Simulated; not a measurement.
Exchange energies: the exact (Fock) value of the Kohn-Sham orbitals and density-functional approximations, in hartree. Species: Rb4+ [Ar] 3d10 4s2 4p3; C2+ [He] 2s2; Ac3+ [Rn]; Po4+ [Hg]; Mg+ [Ne] 3s1. All-electron calculation, non-relativistic Kohn-Sham, exchange-only PBE, spin-polarised, spherical densities, point nucleus. Program: a radial shooting solver on a logarithmic mesh with Libxc functionals. Every spin shell is full or empty, so the densities are truly spherical. Functionals are evaluated on that one density, not self-consistently.

functional,Rb4+,C2+,Ac3+,Po4+,Mg+
exact,-96.4628,-4.30142,-407.884,-372.001,-15.8041
LDA,-91.144,-3.7496,-392.88,-358.06,-14.451
PBE,-96.070,-4.2613,-406.32,-370.66,-15.737
revPBE,-96.256,-4.3138,-406.64,-370.97,-15.819
RPBE,-96.323,-4.3287,-406.76,-371.10,-15.846
PW91,-96.485,-4.2755,-407.87,-372.09,-15.802
PW86,-96.487,-4.3342,-405.97,-370.42,-15.926
OPTX,-97.366,-4.3016,-415.89,-379.20,-15.816
AM05,-91.587,-3.8663,-393.61,-358.78,-14.645
SOGGA,-94.028,-4.0691,-400.64,-365.34,-15.224
B86b,-96.528,-4.2984,-407.66,-371.92,-15.843
APBE,-96.874,-4.3290,-408.61,-372.81,-15.930
TPSS,-96.355,-4.3233,-405.86,-370.30,-15.874

Timing: 5 timed runs behind this took 0.09 to 0.32 s of wall time each (median 0.19 s), on one thread (processor not recorded).
